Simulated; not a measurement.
At+, configuration [Hg] 6p4 (the NIST ground configuration). Calculated with a radial shooting solver on a logarithmic mesh with Libxc functionals: Dirac Kohn-Sham, PBE, spin-unpolarised, spherical densities, point nucleus; open shells are shared between the two j in proportion to 2j + 1.

Radial electron density D(r) = 4 pi r^2 rho(r):

| r (bohr) | D(r) (e/bohr) |
|---|---|
| 0.0009641 | 14.60 |
| 0.001131 | 18.23 |
| 0.001328 | 22.65 |
| 0.001558 | 27.98 |
| 0.001843 | 34.68 |
| 0.002163 | 42.19 |
| 0.002538 | 50.85 |
| 0.002979 | 60.61 |
| 0.003524 | 71.87 |
| 0.004135 | 83.24 |
| 0.004852 | 94.73 |
| 0.005694 | 105.6 |
| 0.006736 | 115.5 |
| 0.007905 | 122.5 |
| 0.009276 | 126.3 |
| 0.01089 | 126.5 |
| 0.01288 | 123.2 |
| 0.01511 | 118.1 |
| 0.01773 | 113.4 |
| 0.02081 | 111.9 |
| 0.02442 | 116.0 |
| 0.02889 | 127.2 |
| 0.0339 | 141.9 |
| 0.03978 | 155.3 |
| 0.04669 | 161.2 |
| 0.05523 | 155.8 |
| 0.06481 | 142.5 |
| 0.07606 | 130.6 |
| 0.08925 | 129.5 |
| 0.1056 | 141.0 |
| 0.1239 | 152.4 |
| 0.1454 | 148.9 |
| 0.1706 | 126.9 |
| 0.2018 | 99.49 |
| 0.2369 | 89.13 |
| 0.278 | 96.80 |
| 0.3262 | 105.4 |
| 0.3859 | 96.80 |
| 0.4528 | 73.21 |
| 0.5314 | 49.38 |
| 0.6236 | 35.69 |
| 0.7318 | 30.60 |
| 0.8657 | 26.95 |
| 1.016 | 21.42 |
| 1.192 | 15.07 |
| 1.399 | 10.02 |
| 1.655 | 6.742 |
| 1.942 | 4.872 |
| 2.279 | 3.476 |
| 2.674 | 2.266 |
| 3.164 | 1.238 |
| 3.713 | 0.5831 |
| 4.357 | 0.2261 |
| 5.113 | 0.06993 |
| 6.048 | 0.01515 |
| 7.097 | 0.002520 |
| 8.329 | 0.0002869 |

D(r) has 4 maxima, at r = 0.0101, 0.0471, 0.131, 0.331 bohr, and minima at 0.0202, 0.0837, 0.237 bohr, inside which lie 2.04, 11.02, 30.14 electrons.

Time and hardware: the run behind this took 0.19 s of wall time on one thread of Arm Neoverse V2. The host was shared with other jobs, which can slow a run.
